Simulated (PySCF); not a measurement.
H₇Ge₃, doublet, geometry from GFN2-xTB; HF/STO-3G (PySCF).

A correct input:

The PySCF input:
```python
from pyscf import gto, scf

mol = gto.Mole()
mol.atom = '''
    Ge    2.139039    0.207335   -0.263198
    Ge   -0.036113   -0.839828    0.165020
    Ge   -1.982754    0.579661    0.096069
    H     1.842622    1.024209   -1.570021
    H     2.070660    1.466181    0.671481
    H    -0.304535   -2.018041   -0.772258
    H    -0.067456   -1.580363    1.502613
    H    -3.271043   -0.155363    0.361179
    H    -2.174907    1.260594   -1.229952
    H    -1.940847    1.693401    1.104449
'''
mol.basis = 'sto-3g'
mol.charge = 0
mol.spin = 1
mol.verbose = 4
mol.build()

mf = scf.UHF(mol)
mf.kernel()
```

It converges to -6159.35488 Eh.

Edit:
```diff
 mol.atom = '''
-    Ge    2.139039    0.207335   -0.263198
-    Ge   -0.036113   -0.839828    0.165020
-    Ge   -1.982754    0.579661    0.096069
-    H     1.842622    1.024209   -1.570021
-    H     2.070660    1.466181    0.671481
-    H    -0.304535   -2.018041   -0.772258
-    H    -0.067456   -1.580363    1.502613
-    H    -3.271043   -0.155363    0.361179
-    H    -2.174907    1.260594   -1.229952
-    H    -1.940847    1.693401    1.104449
+Ge    2.13903938    0.20733498   -0.26319809
+Ge   -0.03611317   -0.83982798    0.16501999
+Ge   -1.98275419    0.57966115    0.09606902
+H     1.84262237    1.02420873   -1.57002114
+H    -0.30453460   -2.01804050   -0.77225778
+H    -0.06745565   -1.58036333    1.50261258
+H    -3.27104294   -0.15536264    0.36117884
+H    -2.17490700    1.26059438   -1.22995204
+H    -1.94084666    1.69340064    1.10444934
 '''
```

### Question
Predict the outcome of the edited job.

### Answer
The line of atom 5 (H) was lost. The program stops before any SCF cycle: `RuntimeError: Electron number 102 and spin 1 are not consistent`.

Edit:
```diff
 mf = scf.UHF(mol)
+mf.max_cycle = 2
 mf.kernel()
```

### Question
What does the program do after this edit?

### Answer
max_cycle is too small for the SCF. The run doesn't converge: `SCF not converged.`.

Edit:
```diff
 mol.charge = 0
-mol.spin = 1
 mol.build()
```

### Question
What happens when this is run?

### Answer
spin was left out for an open shell. The program stops before any SCF cycle: `RuntimeError: Electron number 103 and spin 0 are not consistent`.

Edit:
```diff
 mol.atom = '''
-    Ge    2.139039    0.207335   -0.263198
-    Ge   -0.036113   -0.839828    0.165020
-    Ge   -1.982754    0.579661    0.096069
-    H     1.842622    1.024209   -1.570021
-    H     2.070660    1.466181    0.671481
-    H    -0.304535   -2.018041   -0.772258
-    H    -0.067456   -1.580363    1.502613
-    H    -3.271043   -0.155363    0.361179
-    H    -2.174907    1.260594   -1.229952
-    H    -1.940847    1.693401    1.104449
+Ge    2.13903938    0.20733498   -0.26319809
+Ge   -0.03611317   -0.83982798    0.16501999
+Ge   -1.98275419    0.57966115    0.09606902
+H     2.00565173    0.57492817   -0.85126846
+H     2.07065990    1.46618144    0.67148073
+H    -0.30453460   -2.01804050   -0.77225778
+H    -0.06745565   -1.58036333    1.50261258
+H    -3.27104294   -0.15536264    0.36117884
+H    -2.17490700    1.26059438   -1.22995204
+H    -1.94084666    1.69340064    1.10444934
 '''
```

### Question
What does the program do after this edit?

### Answer
Atom 4 was placed far too close to atom 1. The run ends without an error, but with the wrong result: -6158.68869 Eh against -6159.35488 Eh for the correct input (418.0 kcal/mol). Signs: nuclear repulsion 736.60 Eh in place of 722.26 Eh; <S^2> 0.76 in place of 0.75.
